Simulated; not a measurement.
Consider the substitution at a C–B bond: `BC(=C)S` + CH₃OH → `C=C(S)OC` + BH₃.

Calculated with an electronic-structure code (gas phase, PBE0-D4/def2-TZVP geometries, no zero-point term in ΔE). CCSD(T)/CBS is the MP2 limit (def2-TZVPP, def2-QZVPP) plus CCSD(T) − MP2 in def2-TZVPP, frozen cores. This one scheme is used for every species. DFT in def2-TZVPP. One conformer a species, not always the lowest.

`BC(=C)S`:

```xyz
9

B    -0.709   -0.911    0.490
C     0.079    0.269   -0.100
C     1.353    0.068   -0.481
S    -0.648    1.863   -0.286
H    -0.157   -1.967    0.588
H    -1.845   -0.794    0.848
H     1.982    0.846   -0.906
H     1.794   -0.914   -0.364
H    -1.849    1.540    0.211
```

CH₃OH:

Z-matrix (Å, degrees):
```
C
O 1 1.409
H 1 1.097 2 112.4
H 1 1.090 2 107.0 3 -118.5
H 1 1.097 2 112.4 3 123.0
H 2 0.959 1 108.5 3 -61.6
```

`C=C(S)OC`:

Cartesian coordinates in Å:
```
C -0.778 0.516 -1.134
C 0.137 0.777 -0.200
S 0.932 2.344 -0.120
O 0.528 -0.037 0.798
C -0.042 -1.328 0.819
H -0.963 1.238 -1.916
H -1.362 -0.393 -1.133
H 2.089 1.873 0.372
H 0.431 -1.855 1.645
H -1.122 -1.276 0.988
H 0.152 -1.857 -0.119
```

BH₃:

```xyz
4

B     0.000    0.000    0.000
H     1.023   -0.613   -0.044
H    -0.608    0.219   -1.004
H    -0.415    0.394    1.047
```

Q: Is it downhill or uphill in electronic energy at CCSD(T)/CBS, and by how much? (Estimate.)

A: Computed: Uphill: ΔE = +79.4 kJ/mol.

Q: What do these levels give: PBE-D4, PBE0-D4, ωB97X-V, r2SCAN, CCSD/def2-TZVPP, CCSD(T)/def2-TZVPP? (An estimate is asked.)

A: Computed: PBE-D4 76.7, PBE0-D4 76.2, ωB97X-V 67.5, r2SCAN 73.8, CCSD/def2-TZVPP 75.4, CCSD(T)/def2-TZVPP 75.2 kJ/mol.

Largest T1 diagnostic among the species: 0.012.

In def2-TZVPP, CCSD(T) changes the Hartree–Fock value by +3.6 kJ/mol (the triples alone add −0.2 kJ/mol) and MP2 changes it by +3.6 kJ/mol. The D4 term adds −3.2 kJ/mol with B3LYP and −2.0 kJ/mol with PBE0; it sums over pairs of atoms, weighted by their polarisabilities, and B3LYP, whose exchange is more repulsive, gets the larger term.

B3LYP here is the variant with VWN-RPA as its local correlation; programs differ in this.

Wall-clock times of runs on species here (4 to 11 atoms): PBE0-D4/def2-TZVPP single point (4 runs), 0.45 to 2.4 s each on 2 to 4 threads; PBE-D4/def2-TZVPP single point (4 runs), 0.65 to 2.4 s each on 2 to 4 threads; PBE0-D4/def2-TZVP relaxation (4 runs), 2 to 20 s each on 2 to 4 threads; MP2/def2-QZVPP single point (2 runs), 16 to 18 s each on 2 to 4 threads; PBE0-D4/def2-TZVP vibrational analysis (3 runs), 3.5 to 99 s each on 2 threads; CCSD(T)/def2-QZVPP single point (2 runs), 4.6 to 87 s each on 2 threads. The processor was Arm Neoverse V2 (where recorded). Some hosts were shared, and the program was a development build.
